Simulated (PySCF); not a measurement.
C2H7NOSi2, SMILES C[SiH2][SiH2]OC#N. Heavy atoms are numbered as in [CH3:1][SiH2:2][SiH2:3][O:4][C:5]#[N:6]. Hydrogens are named by the atom that carries them.

The structure is a stationary point at PBE0-D3(BJ)/def2-SVP. The structure was generated by enumeration, and PubChem lists no compound with its InChIKey, so it may never have been made. Other conformers were not sampled.

All values below come from r2SCAN/def2-TZVP (PySCF).

ESP charges are fitted to the potential on shells at 1.4 to 2.0 van der Waals radii. Atomic charges (e), one atom of each kind:

| atom | Löwdin | Mulliken | ESP fit | meta-Löwdin |
|---|---|---|---|---|
| C1 (CH3) | -0.47 | -0.48 | -0.67 | -0.59 |
| Si2 (SiH2) | 0.17 | 0.14 | 0.39 | 0.38 |
| Si3 (SiH2) | ___ | 0.32 | 0.20 | 0.62 |
| O4 | ___ | -0.32 | -0.22 | -0.48 |
| C5 | -0.41 | 0.15 | 0.47 | 0.28 |
| N6 | ___ | -0.19 | -0.54 | -0.32 |
| H on C1 | 0.13 | 0.14 | 0.19 | 0.14 |
| H on Si2 | -0.01 | 0.01 | -0.07 | -0.07 |
| H on Si3 | ___ | -0.01 | -0.02 | -0.08 |

Q: Complete the blanks. (Estimate from the structure and the level; the computed values follow.)

A: 
- Si3 (SiH2), Löwdin: 0.21
- O4, Löwdin: 0.20
- N6, Löwdin: -0.01
- H on Si3, Löwdin: -0.03

Q: Give the Mayer and Wiberg (Löwdin basis) orders of the bonds. (Estimate from the structure and the level; the computed values follow.)

A: 
| bond | Mayer | Wiberg |
|---|---|---|
| C1–Si2 | 0.99 | 1.26 |
| Si2–Si3 | 0.95 | 1.09 |
| Si3–O4 | 0.91 | 1.25 |
| O4–C5 | 1.19 | 1.92 |
| C5–N6 | 2.90 | 3.33 |
